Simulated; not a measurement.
# Nudged elastic band run: CH6B2S

The input (input.yaml):

```yaml
crystal:
  periodic: [false, false, false]
  atoms:
    - { symbol: B, position_ang: [-0.725972, 1.072807, -0.202443] }
    - { symbol: C, position_ang: [-0.352354, -0.024304, 0.842607] }
    - { symbol: B, position_ang: [1.015572, -0.439901, 0.172738] }
    - { symbol: S, position_ang: [1.14689, -1.440817, -1.308194] }
    - { symbol: H, position_ang: [-1.513704, 0.829338, -1.09959] }
    - { symbol: H, position_ang: [-0.187954, 2.165625, -0.184519] }
    - { symbol: H, position_ang: [-0.132952, 0.385829, 1.848389] }
    - { symbol: H, position_ang: [-1.075648, -0.862731, 0.871018] }
    - { symbol: H, position_ang: [2.087721, -0.020424, 0.55957] }
    - { symbol: H, position_ang: [-0.178399, -1.716621, -1.496577] }
basis:
  gaussian: { orbitals: def2-SVP }
hamiltonian:
  xc: pbe
  dispersion: d4
neb:
  order_check: false
  images: 5
  f_tol: 0.05
  max_iterations: 60
  initial_path: idpp
  final_atoms:
    - { symbol: B, position_ang: [-0.72579954, 1.07805935, -0.20010932] }
    - { symbol: C, position_ang: [-0.35331052, -0.02513533, 0.83877713] }
    - { symbol: B, position_ang: [1.01524417, -0.43934304, 0.16995654] }
    - { symbol: S, position_ang: [1.14910789, -1.4481211, -1.30486122] }
    - { symbol: H, position_ang: [-0.18651895, 2.1699766, -0.17591001] }
    - { symbol: H, position_ang: [-1.51444478, 0.84006915, -1.09756668] }
    - { symbol: H, position_ang: [-0.13488353, 0.37967205, 1.84681896] }
    - { symbol: H, position_ang: [-1.07738628, -0.8629397, 0.86295093] }
    - { symbol: H, position_ang: [2.08654668, -0.01599038, 0.55441884] }
    - { symbol: H, position_ang: [-0.17535513, -1.7274466, -1.49147615] }
```

Launched with:

```bash
$ dft run input.yaml --threads 1 --pin off --max-ram 2048MiB --backend cpu --events-out ev --progress --plain --runs-dir out
```

Output, in part (warnings, iteration lines, the closing report on the highest movable image, with atoms numbered from 0):

```
NEB end point (image 0): max|allowed force component| = 7.319e-3 eV/Å (the criterion of neb.relax_end_points is 1.000e-2)
NEB end point (image 6): max|allowed force component| = 6.479e-3 eV/Å (the criterion of neb.relax_end_points is 1.000e-2)
NEB iter   1: max|band force component| = 2.350e0 eV/Å  barrier→ = 0.6627 eV  barrier← = 0.6627 eV  Δτ_max = 0.1996 Å  (188 SCF iters)
NEB iter   2: max|band force component| = 9.268e-1 eV/Å  barrier→ = 0.2356 eV  barrier← = 0.2356 eV  Δτ_max = 0.1389 Å  (140 SCF iters)
NEB iter   3: max|band force component| = 6.675e-1 eV/Å  barrier→ = 0.2380 eV  barrier← = 0.2380 eV  Δτ_max = 0.0822 Å  (137 SCF iters)
NEB iter   4: max|band force component| = 2.424e-1 eV/Å  barrier→ = 0.1762 eV  barrier← = 0.1762 eV  CI = image 3  Δτ_max = 0.0794 Å  (137 SCF iters)
NEB iter   5: max|band force component| = 2.004e-1 eV/Å  barrier→ = 0.1729 eV  barrier← = 0.1729 eV  CI = image 3  Δτ_max = 0.1981 Å  (142 SCF iters)
NEB iter   6: max|band force component| = 1.584e-1 eV/Å  barrier→ = 0.1712 eV  barrier← = 0.1712 eV  CI = image 3  Δτ_max = 0.1308 Å  (140 SCF iters)
NEB iter   7: max|band force component| = 1.458e-1 eV/Å  barrier→ = 0.1714 eV  barrier← = 0.1713 eV  CI = image 3  Δτ_max = 0.1119 Å  (139 SCF iters)
NEB iter   8: max|band force component| = 1.824e-1 eV/Å  barrier→ = 0.1708 eV  barrier← = 0.1708 eV  CI = image 3  Δτ_max = 0.0321 Å  (134 SCF iters)
NEB iter   9: max|band force component| = 1.546e-1 eV/Å  barrier→ = 0.1705 eV  barrier← = 0.1705 eV  CI = image 3  Δτ_max = 0.0240 Å  (135 SCF iters)
NEB iter  10: max|band force component| = 6.446e-2 eV/Å  barrier→ = 0.1708 eV  barrier← = 0.1708 eV  CI = image 3  Δτ_max = 0.0560 Å  (131 SCF iters)
NEB iter  11: max|band force component| = 1.602e-1 eV/Å  barrier→ = 0.1704 eV  barrier← = 0.1704 eV  CI = image 3  Δτ_max = 0.0282 Å  (129 SCF iters)
NEB iter  12: max|band force component| = 1.688e-2 eV/Å  barrier→ = 0.1704 eV  barrier← = 0.1703 eV  CI = image 3  Δτ_max = 0.0000 Å  (260 SCF iters)
Total energy: -13308.97283431 eV, -489.0957305152 hartree
Atom 0 at    -0.961873     1.165477    -0.169773 Å, force     0.000947    -0.002692    -0.004024 eV/Å
Atom 1 at    -0.380526    -0.105077     0.553814 Å, force     0.006106     0.000018     0.016900 eV/Å
Atom 2 at     1.133218    -0.368623     0.276176 Å, force    -0.005522     0.006449    -0.001023 eV/Å
Atom 3 at     1.790435    -1.437319    -1.002810 Å, force     0.000360    -0.001940    -0.002767 eV/Å
Atom 4 at    -2.114058     1.497316     0.056438 Å, force    -0.000199     0.000645    -0.001601 eV/Å
Atom 5 at    -0.324047     1.826237    -0.971340 Å, force     0.001159    -0.000407     0.000850 eV/Å
Atom 6 at    -0.619410     0.022595     1.636043 Å, force     0.000700    -0.003390    -0.003678 eV/Å
Atom 7 at    -1.063932    -0.927201     0.222802 Å, force    -0.004016     0.000921    -0.004515 eV/Å
Atom 8 at     2.008607     0.204316     0.899153 Å, force     0.000284     0.000498    -0.000719 eV/Å
Atom 9 at     0.614786    -1.928919    -1.497504 Å, force     0.000182    -0.000102     0.000577 eV/Å
Dipole moment:    -0.277523    -0.138543     0.035592 e Å
```

It converged. A vibrational analysis at the climbing image gives one clearly imaginary mode, 249i cm⁻¹: a first-order saddle point.

Final band (atoms are numbered from 1 in the order of the input):

| image | path coordinate (Å) | energy (kJ/mol) | dihedral H6–B1–C2–B3 (°) |
| --- | --- | --- | --- |
| 0 | 0.00 | 0.0 | -77 |
| 1 | 0.99 | 0.9 | -67 |
| 2 | 1.97 | 7.9 | -29 |
| 3 | 2.96 | 16.4 | 6 |
| 4 | 3.87 | 11.2 | 37 |
| 5 | 4.78 | 4.3 | 72 |
| 6 | 5.69 | 0.0 | 100 |

Time of the run: 5.6 min on 1 thread of Intel(R) Xeon(R) Processor @ 2.50GHz (Skylake/Cascade Lake), on a shared host, peak memory 0.13 GiB.
